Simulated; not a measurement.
Cartesian coordinates in Å:
```
C -0.9762 -0.7950 0.6892
Si 0.0750 -0.4628 -0.7927
F 1.5322 -1.0692 -0.5250
S 0.2538 1.6128 -1.2618
S 0.9145 2.3006 0.5722
H -0.9812 -1.8649 0.9122
H -0.5957 -0.2590 1.5605
H -2.0028 -0.4727 0.5015
H -0.4485 -1.0713 -2.0407
H 2.2288 2.0815 0.3846
```

Total charge 0; spin multiplicity 1.

(1) List the ωB97M-V/def2-TZVPP orbital energies in eV (the Gaussian-basis code of the program). (Estimate.)

Results:

(1) The calculation gave: Occupied: -2427.74, -2427.36, -1808.25, -677.42, -281.31, -221.65, -221.31, -164.79, -164.69, -164.54, -164.45, -164.31, -164.23, -149.17, -103.33, -103.30, -103.24, -35.98, -25.22, -22.78, -21.26, -17.81, -15.58, -15.42, -15.00, -14.53, -14.14, -13.90, -12.56, -12.21, -11.61, -9.90, -9.44. Lowest empty: 0.81, 2.04, 2.51, 2.96, 3.07, 3.93, 4.20, 4.68.

Wall-clock times of runs on this molecule (10 atoms): B97M-V/def2-TZVPP single point, 7.5 s; wB97M-V/def2-TZVPP single point, 10 s. They ran on 4 threads of AMD EPYC 7B13. The hosts were shared with other jobs. The program was a development build.
